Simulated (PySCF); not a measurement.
The PySCF input:
```python
from pyscf import gto, scf, solvent

mol = gto.M(
    atom='''
C     1.173794   -0.298885   -0.030648
C    -0.000619    0.690498   -0.119470
N    -1.281756   -0.073605    0.018756
H     2.131807    0.237138    0.010824
H     1.167587   -1.007128    0.848546
H     1.205745   -0.944680   -0.924685
H     0.048015    1.289231    0.846587
H    -1.253289   -0.753268    0.806942
H    -1.366625   -0.655738   -0.818802
''',
    basis='def2-svp',
    charge=-1,
    spin=0,
    verbose=4,
)

mf = scf.RHF(mol)
mf = mf.PCM()
mf.with_solvent.method = 'IEF-PCM'
mf.with_solvent.eps = 32.613
mf.kernel()
```

Q: Predict the HOMO energy from PySCF with HF/def2-SVP, IEF-PCM(methanol).

A: -5.98 eV

Q: Predict the HOMO-LUMO gap from HF/def2-SVP, IEF-PCM(methanol).

A: 11.52 eV. The LUMO lies above zero and def2-SVP has no diffuse functions, so this gap of an anion is largely set by the basis; diffuse functions would lower it.

Q: What is the computed total energy (HF/def2-SVP, IEF-PCM(methanol))?

A: -133.5515 Eh

Q: Predict the nuclear repulsion energy from HF/def2-SVP, IEF-PCM(methanol).

A: 74.8244 Eh
